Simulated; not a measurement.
Reactions of `CN[SiH2]N`.

Calculated with an electronic-structure code (gas phase, PBE0-D4/def2-TZVP geometries, no zero-point term in ΔE). CCSD(T)/CBS is the MP2 limit (def2-TZVPP, def2-QZVPP) plus CCSD(T) − MP2 in def2-TZVPP, frozen cores. This one scheme is used for every species. One conformer a species, not always the lowest.

Problem. Order these by ΔE at CCSD(T)/CBS, lowest first. (Estimate.)
A. `CN[SiH2]N` + `CC(F)[SiH2][SiH3]` → `CC(F)[SiH2]N` + `CN[SiH2][SiH3]`
B. `CN[SiH2]N` + `N[SiH2]CO` → `N[SiH2][SiH2]CO` + `CNN`
C. `CN[SiH2]N` → `NC[SiH2]N`
D. `CN[SiH2]N` + CH₃OH → `CN[SiH2]OC` + NH₃
E. `CN[SiH2]N` + `N[SiH](F)S` → `N[SiH2]S[SiH](N)F` + CH₃NH₂
F. `CN[SiH2]N` → `N[SiH3]` + `C=N`
G. `CN[SiH2]N` + `OC(F)(Cl)Cl` → `CN[SiH](N)O` + `FC(Cl)Cl`
H. `CN[SiH2]N` + `O=CF` → `CN[SiH2]F` + `NC=O`

Solution. G (-168.2 kJ/mol), H (-129.4 kJ/mol), D (-50.3 kJ/mol), E (-12.6 kJ/mol), A (+21.7 kJ/mol), C (+71.2 kJ/mol), F (+188.0 kJ/mol), B (+288.1 kJ/mol).

Largest T1 diagnostic: 0.016, for `NC=O`.

Wall times of runs on species here: PBE0-D4/def2-TZVP vibrational analysis (15 runs), 5.5 s to 3.2 min each. They ran on 2 to 4 threads of various AMD EPYC, Arm Neoverse and Intel Xeon processors (where recorded). Some shared hosts; development build.
